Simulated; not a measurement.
# Nudged elastic band run: CH4BFO

Input:

```yaml
crystal:
  periodic: [false, false, false]
  atoms:
    - { symbol: B, position_ang: [-0.198759, 0.039259, 0.523244] }
    - { symbol: O, position_ang: [-0.293758, -1.197417, 1.086625] }
    - { symbol: C, position_ang: [0.326019, 0.242136, -0.941355] }
    - { symbol: H, position_ang: [0.579591, -0.710411, -1.443207] }
    - { symbol: F, position_ang: [-0.571223, 1.109644, 1.264618] }
    - { symbol: H, position_ang: [-0.63558, -1.151108, 2.000268] }
    - { symbol: H, position_ang: [1.226611, 0.892004, -0.93844] }
    - { symbol: H, position_ang: [-0.432703, 0.775791, -1.551652] }
basis:
  gaussian: { orbitals: def2-SVP }
hamiltonian:
  xc: pbe
neb:
  order_check: false
  images: 5
  f_tol: 0.03
  max_iterations: 60
  final_atoms:
    - { symbol: B, position_ang: [-0.10955192, 0.4624642, 0.39495105] }
    - { symbol: O, position_ang: [-0.65644371, -1.08564049, 0.55921096] }
    - { symbol: C, position_ang: [0.39237373, 0.7809816, -0.90090513] }
    - { symbol: H, position_ang: [-0.21939768, -1.5614515, -0.17920708] }
    - { symbol: F, position_ang: [-0.26170086, 0.99344269, 1.62891262] }
    - { symbol: H, position_ang: [-0.30454703, -1.4666955, 1.39204637] }
    - { symbol: H, position_ang: [0.79175861, 1.78089015, -1.12944862] }
    - { symbol: H, position_ang: [0.36770686, 0.09590685, -1.76545919] }
  initial_path:
    images:
      - { positions_ang: [[-0.198759, 0.039259, 0.523244], [-0.293758, -1.197417, 1.086625], [0.326019, 0.242136, -0.941355], [0.579591, -0.710411, -1.443207], [-0.571223, 1.109644, 1.264618], [-0.63558, -1.151108, 2.000268], [1.226611, 0.892004, -0.93844], [-0.432703, 0.775791, -1.551652]] }
      - { positions_ang: [[-0.22109853, 0.22373624, 0.51062592], [-0.25069918, -1.17325886, 0.97129264], [0.31341585, 0.30147222, -0.93212823], [0.44917194, -0.77306678, -1.12437559], [-0.64430205, 1.1655165, 1.32454747], [-0.52526538, -1.30216159, 1.86120088], [1.26319609, 0.80059272, -0.98473639], [-0.38422074, 0.75706755, -1.62632569]] }
      - { positions_ang: [[-0.24343807, 0.40821349, 0.49800783], [-0.20764036, -1.14910072, 0.85596028], [0.3008127, 0.36080843, -0.92290146], [0.31875288, -0.83572257, -0.80554419], [-0.71738109, 1.221389, 1.38447694], [-0.41495075, -1.45321518, 1.72213376], [1.29978118, 0.70918145, -1.03103278], [-0.33573849, 0.7383441, -1.70099938]] }
      - { positions_ang: [[-0.2657776, 0.59269073, 0.48538975], [-0.16458154, -1.12494258, 0.74062792], [0.28820955, 0.42014465, -0.9136747], [0.18833382, -0.89837835, -0.48671278], [-0.79046014, 1.27726151, 1.44440641], [-0.30463613, -1.60426877, 1.58306664], [1.33636627, 0.61777017, -1.07732917], [-0.28725623, 0.71962065, -1.77567307]] }
      - { positions_ang: [[-0.21370238, 0.54928189, 0.45524352], [-0.3285356, -1.11184188, 0.6801556], [0.32293094, 0.54042363, -0.90941817], [0.05242332, -1.11940274, -0.38421088], [-0.61420704, 1.18265523, 1.50590848], [-0.30460643, -1.55841101, 1.51939322], [1.15483038, 1.00547683, -1.09470232], [-0.0689352, 0.51171605, -1.77226844]] }
      - { positions_ang: [[-0.16162715, 0.50587305, 0.42509728], [-0.49248965, -1.09874118, 0.61968328], [0.35765234, 0.66070261, -0.90516165], [-0.08348718, -1.34042712, -0.28170898], [-0.43795395, 1.08804896, 1.56741055], [-0.30457673, -1.51255325, 1.4557198], [0.97329449, 1.39318349, -1.11207547], [0.14938583, 0.30381145, -1.76886381]] }
      - { positions_ang: [[-0.10955192, 0.4624642, 0.39495105], [-0.65644371, -1.08564049, 0.55921096], [0.39237373, 0.7809816, -0.90090513], [-0.21939768, -1.5614515, -0.17920708], [-0.26170086, 0.99344269, 1.62891262], [-0.30454703, -1.4666955, 1.39204637], [0.79175861, 1.78089015, -1.12944862], [0.36770686, 0.09590685, -1.76545919]] }
```

Command:

```bash
$ dft run input.yaml --threads 2 --pin off --max-ram 3072MiB --backend cpu --events-out ev --progress --plain --runs-dir out
```

Output, in part (warnings, iteration lines, the closing report on the highest movable image, with atoms numbered from 0):

```
NEB end point (image 0): max|allowed force component| = 2.455e-2 eV/Å (the criterion of neb.relax_end_points is 1.000e-2)
NEB end point (image 6): max|allowed force component| = 1.080e-2 eV/Å (the criterion of neb.relax_end_points is 1.000e-2)
NEB iter   1: max|band force component| = 7.315e0 eV/Å  barrier→ = 5.4972 eV  barrier← = 2.1512 eV  Δτ_max = 0.2000 Å  (186 SCF iters)
NEB iter   2: max|band force component| = 3.967e0 eV/Å  barrier→ = 4.1571 eV  barrier← = 0.8111 eV  Δτ_max = 0.1999 Å  (160 SCF iters)
NEB iter   3: max|band force component| = 8.144e0 eV/Å  barrier→ = 3.6949 eV  barrier← = 0.3489 eV  Δτ_max = 0.0996 Å  (152 SCF iters)
NEB iter   4: max|band force component| = 1.815e0 eV/Å  barrier→ = 3.4611 eV  barrier← = 0.1151 eV  Δτ_max = 0.1967 Å  (146 SCF iters)
NEB iter   5: max|band force component| = 1.382e0 eV/Å  barrier→ = 3.4326 eV  barrier← = 0.0866 eV  Δτ_max = 0.2000 Å  (157 SCF iters)
NEB iter   6: max|band force component| = 1.386e0 eV/Å  barrier→ = 3.4249 eV  barrier← = 0.0789 eV  Δτ_max = 0.1009 Å  (161 SCF iters)
NEB iter   7: max|band force component| = 9.029e-1 eV/Å  barrier→ = 3.4219 eV  barrier← = 0.0760 eV  Δτ_max = 0.0871 Å  (140 SCF iters)
NEB iter   8: max|band force component| = 3.138e-1 eV/Å  barrier→ = 3.4246 eV  barrier← = 0.0786 eV  CI = image 5  Δτ_max = 0.0993 Å  (139 SCF iters)
NEB iter   9: max|band force component| = 6.636e-1 eV/Å  barrier→ = 3.4501 eV  barrier← = 0.1041 eV  CI = image 5  Δτ_max = 0.0498 Å  (142 SCF iters)
NEB iter  10: max|band force component| = 4.589e-1 eV/Å  barrier→ = 3.4559 eV  barrier← = 0.1099 eV  CI = image 5  Δτ_max = 0.0498 Å  (142 SCF iters)
NEB iter  11: max|band force component| = 3.189e-1 eV/Å  barrier→ = 3.4727 eV  barrier← = 0.1268 eV  CI = image 5  Δτ_max = 0.0996 Å  (141 SCF iters)
NEB iter  12: max|band force component| = 2.494e-1 eV/Å  barrier→ = 3.5067 eV  barrier← = 0.1607 eV  CI = image 5  Δτ_max = 0.0995 Å  (139 SCF iters)
NEB iter  13: max|band force component| = 2.901e-1 eV/Å  barrier→ = 3.5380 eV  barrier← = 0.1921 eV  CI = image 5  Δτ_max = 0.0499 Å  (140 SCF iters)
NEB iter  14: max|band force component| = 4.465e-1 eV/Å  barrier→ = 3.5416 eV  barrier← = 0.1957 eV  CI = image 5  Δτ_max = 0.0249 Å  (135 SCF iters)
NEB iter  15: max|band force component| = 1.892e-1 eV/Å  barrier→ = 3.5381 eV  barrier← = 0.1921 eV  CI = image 5  Δτ_max = 0.0155 Å  (139 SCF iters)
NEB iter  16: max|band force component| = 1.514e-1 eV/Å  barrier→ = 3.5354 eV  barrier← = 0.1894 eV  CI = image 5  Δτ_max = 0.0199 Å  (132 SCF iters)
NEB iter  17: max|band force component| = 3.078e-2 eV/Å  barrier→ = 3.5342 eV  barrier← = 0.1883 eV  CI = image 5  Δτ_max = 0.0033 Å  (136 SCF iters)
NEB iter  18: max|band force component| = 1.101e-2 eV/Å  barrier→ = 3.5342 eV  barrier← = 0.1882 eV  CI = image 5  Δτ_max = 0.0000 Å  (244 SCF iters)
Total energy: -6529.99422965 eV, -239.9728617507 hartree
Atom 0 at    -0.263224     0.430018     0.434532 Å, force    -0.010759    -0.010752    -0.004086 eV/Å
Atom 1 at    -0.687401    -1.106293     0.488406 Å, force     0.002533    -0.005434     0.002804 eV/Å
Atom 2 at     0.360348     0.608067    -0.866710 Å, force     0.002298     0.004381    -0.006423 eV/Å
Atom 3 at     0.224625    -0.956046    -0.169412 Å, force    -0.001403     0.004730     0.001695 eV/Å
Atom 4 at    -0.299253     1.013517     1.638214 Å, force     0.008007     0.007498     0.002772 eV/Å
Atom 5 at    -0.363304    -1.488762     1.329577 Å, force    -0.004470    -0.004162     0.001696 eV/Å
Atom 6 at     1.029359     1.448574    -1.105707 Å, force    -0.000377     0.001237    -0.000643 eV/Å
Atom 7 at    -0.000952     0.050822    -1.748798 Å, force     0.004171     0.002503     0.002185 eV/Å
Dipole moment:     0.058248    -0.543811     0.249943 e Å
```

The forces met the threshold. Neighbouring images differ by up to 1.7 eV, so the band resolves the path poorly. A vibrational analysis at the climbing image gives one clearly imaginary mode, 985i cm⁻¹: a first-order saddle point. The orbitals stay closed-shell, which can raise the energy where a bond breaks towards radicals; this wasn't checked here.

Final band (atoms are numbered from 1 in the order of the input):

```csv
image,path coordinate (Å),energy (kJ/mol),C3–H4 (Å),O2–H4 (Å)
0,0.00,0.0,1.11,2.72
1,0.62,0.7,1.11,2.74
2,1.25,3.9,1.11,2.71
3,1.87,44.9,1.11,2.32
4,2.50,175.4,1.22,1.75
5,3.12,341.0,1.72,1.13
6,4.09,322.8,2.53,0.98
```

Time of the run: 96 s on 2 threads of Arm Neoverse V1 (shared host), peak memory 0.14 GiB.
